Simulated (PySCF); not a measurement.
## Ce(IV) with different ligands

Computed with PySCF 2.14.0, PBE0, def2-SVP on the ligands, density fitting, scalar-relativistic core potentials, no spin-orbit coupling, vacuum. The metal has lcecp-2-SVP with ECP46. Each complex is relaxed within the symmetry of a template of the same shape. Distances are means of the shortest metal–ligand contacts, charges and spins Mulliken's; removal energies are rigid, with the ligand's formal charge and no counterpoise, so too large; for an anion taken off a cation in vacuum most of it is the attraction of opposite charges, and multiply charged cations can part far more cheaply with an electron moved from ligand to metal. lcecp potentials hold a fixed number of 4f electrons in the core, out of states, spins and gaps.

| complex | point group | M–first ligand (Å) | charge on M (e) | removal of one first-named ligand (eV) | strongest infrared band, degenerate modes summed (cm⁻¹) | unstable modes (below −25 cm⁻¹) |
| --- | --- | --- | --- | --- | --- | --- |
| [CeI2]2+ | C2v | 2.698 | 1.45 | 19.74 | 255 | 0 |
| [CeF2]2+ | C2v | 1.904 | 2.33 | 25.88 | 765 | 0 |
| [Ce(OCH3)2]2+ | C2 | 1.926 | 1.93 | 24.79 | – | 2 (soft) |
| [Ce(SH)2]2+ | C2v | 2.437 | 1.59 | 22.14 | 2588 | 0 |
| [Ce(NH2)2]2+ | C2v | 2.037 | 1.78 | 25.76 | 3387 | 0 |
| [Ce(BH4)2]2+ | C2 | 2.075 | 1.74 | 21.52 | 2076 | 0 |

What does the calculation give for [Ce(CN)2]2+?

point group: C2v, M–first ligand (Å): 2.192, charge on M (e): 2.13, removal of one first-named ligand (eV): 20.82, strongest infrared band, degenerate modes summed (cm⁻¹): 2188, unstable modes (below −25 cm⁻¹): 0.
```xyz
5

Ce    0.0000    0.0000   -0.8282
C     1.6609    0.0000    0.6019
N     2.5176    0.0000    1.4129
C    -1.6609    0.0000    0.6019
N    -2.5176    0.0000    1.4129
```

Members with unstable modes aren't minima as they stand: saddle points kept by symmetry or, where the modes are soft, flat surfaces and noise. Moved off a saddle point of the template and relaxed again: [Ce(OCH3)2]2+, [Ce(NH2)2]2+. One start shape was tried for each, so a minimum needn't be the lowest isomer.

Cost: 28 timed runs behind this (inputs of 3 to 11 atoms) needed 0.3 s to 2.8 min of wall time each (median 19 s), on 2 threads of various AMD EPYC, Arm Neoverse and Intel Xeon processors. The hosts were shared with other jobs.
